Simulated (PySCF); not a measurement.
PySCF input (PW6B95/def2-TZVPD):

```python
from pyscf import gto, scf, dft

mol = gto.M(
    atom='''
    K    -0.00000000   -0.00000000   -0.74845923
    O     0.00000000    0.00000000    1.47370794
    H     0.00000000    0.00000000    2.43106183
    ''',
    basis='def2-tzvpd',
    charge=0,
    spin=0,
    verbose=4,
)

mf = dft.RKS(mol, xc='pw6b95').density_fit(auxbasis='def2-universal-jkfit')
mf.grids.level = 3
mf.conv_tol = 1e-9
mf.max_cycle = 100
mf.max_memory = 1500
mf.kernel()
if not mf.converged:
    mf = mf.newton()
    mf.kernel(mf.make_rdm1())
mf.analyze()
```

From its output:

```
macro= 88  E= -676.30852101629  delta_E= 3.13942e-06  |g|= 0.000946706  2 KF 13 JK
macro= 89  E= -676.308524104602  delta_E= -3.08831e-06  |g|= 0.00193457  2 KF 5 JK
macro= 90  E= -676.308522217362  delta_E= 1.88724e-06  |g|= 0.00114272  2 KF 13 JK
macro= 91  E= -676.308523200529  delta_E= -9.83166e-07  |g|= 0.00163344  2 KF 10 JK
macro= 92  E= -676.30852034832  delta_E= 2.85221e-06  |g|= 0.000995892  2 KF 10 JK
macro= 93  E= -676.308524152231  delta_E= -3.80391e-06  |g|= 0.00186554  2 KF 5 JK
macro= 94  E= -676.308524201376  delta_E= -4.91448e-08  |g|= 0.000962738  2 KF 10 JK
macro= 95  E= -676.308524211718  delta_E= -1.03414e-08  |g|= 0.000583668  1 KF 6 JK
macro= 96  E= -676.308524336614  delta_E= -1.24896e-07  |g|= 0.000768971  2 KF 12 JK
macro= 97  E= -676.30852427041  delta_E= 6.62042e-08  |g|= 0.000689618  1 KF 6 JK
macro= 98  E= -676.308514911797  delta_E= 9.35861e-06  |g|= 0.000838121  1 KF 11 JK
macro= 99  E= -676.308523718899  delta_E= -8.8071e-06  |g|= 0.00345969  2 KF 5 JK
Canonicalize SCF orbitals
macro X = 100  E=-676.308523718899  |g|= 0.00345969  total 198 KF 942 JK
SCF not converged.
SCF energy = -676.308523718899
**** SCF Summaries ****
Total Energy =                        -676.308523718898527
Nuclear Repulsion Energy =              43.780843570008692
One-electron Energy =                -1018.141613461690895
Two-electron Energy =                  298.052246172783725
Two-electron Coulomb Energy =          341.102503762322840
```

Convergence was not reached.
